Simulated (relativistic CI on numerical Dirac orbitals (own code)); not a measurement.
# Pa XVI: q coefficients and field-shift factors

Method of calculation: Dirac-Coulomb-Breit CI, orbitals from a KLI potential per configuration, derivatives by finite differences, unscaled Slater integrals, QED left out (own radial code, finite nucleus).

Configuration list (outside the closed core [Kr] 4d10 4f14): 5s2.5p6.5d8, 5s2.5p6.5d7.5f, 5s2.5p5.5d9, 5s2.5p6.5d7.6s, 5s2.5p4.5d10, 5s2.5p6.5d7.6p, 5s2.5p6.5d6.6s2, 5s.5p6.5d9. Levels of other configurations are missing.

With x = (α/α₀)² − 1 an excitation energy changes as ω = ω₀ + qx; K = 2q/ω₀ is the relative enhancement. Terms are leading LS components, so labels can repeat. The field-shift factor is F = δν/δ⟨r²⟩ for the transition from the lowest level.

Lowest level 5s2.5p6.5d8 3F_4.

| Level | ω₀ (cm⁻¹) | q (cm⁻¹) | K | F (GHz/fm²) |
| --- | --- | --- | --- | --- |
| 5s2.5p6.5d8 1D_2 | 13716 | -1084 | -0.158 | 0.881 |
| 5s2.5p6.5d8 3P_0 | 43111 | 3444 | 0.16 | 2.65 |
| 5s2.5p6.5d8 3F_3 | 61696 | 64070 | 2.08 | 7.77 |
| 5s2.5p6.5d8 3P_2 | 76429 | 64990 | 1.7 | 8.98 |
| 5s2.5p6.5d8 3P_1 | 83812 | 64130 | 1.53 | 9.93 |
| 5s2.5p6.5d8 1G_4 | 89365 | 62240 | 1.39 | 8.94 |
| 5s2.5p6.5d8 3F_2 | 135694 | 128500 | 1.89 | 15.8 |
| 5s2.5p6.5d8 1S_0 | 177370 | 126400 | 1.43 | 16.9 |
| 5s2.5p6.5d7.6s 5F_5 | 614146 | -311800 | -1.02 | 903 |
| 5s2.5p6.5d7.6s 3F_4 | 628839 | -304500 | -0.969 | 879 |
| 5s2.5p6.5d7.6s 3P_2 | 640634 | -310600 | -0.97 | 895 |
| 5s2.5p6.5d7.6s 3D_1 | 645787 | -307100 | -0.951 | 887 |
| 5s2.5p6.5d7.6s 3D_3 | 648362 | -305300 | -0.942 | 901 |
| 5s2.5p6.5d7.6s 1D_2 | 656681 | -299800 | -0.913 | 888 |
| 5s2.5p6.5d7.6s 5F_4 | 677538 | -247000 | -0.729 | 904 |
| 5s2.5p6.5d7.6s 5F_3 | 683881 | -244000 | -0.714 | 903 |
| 5s2.5p6.5d7.6s 3G_5 | 692981 | -249800 | -0.721 | 905 |
| 5s2.5p6.5d7.6s 5F_1 | 694915 | -244500 | -0.704 | 908 |
| 5s2.5p6.5d7.6s 5P_3 | 697829 | -243100 | -0.697 | 898 |
| 5s2.5p6.5d7.6s 5P_2 | 698746 | -245400 | -0.702 | 896 |
| 5s2.5p6.5d7.6s 3F_4 | 700869 | -242600 | -0.692 | 890 |
| 5s2.5p6.5d7.6s 3P_1 | 706591 | -242400 | -0.686 | 894 |
| 5s2.5p6.5d7.6s 3H_6 | 708114 | -247300 | -0.698 | 905 |

At this charge energies of transitions that change n are usually good to better than 1 %, and those within a shell (Δn = 0) to a few per cent. Terms inside the open d or f shell come out 10 to 20 % too wide with unscaled integrals. Levels and lines within the n = 5 or 6 shells can be off by up to 10 % or somewhat more, and those that change n by about 2 %, since core polarisation is missing.
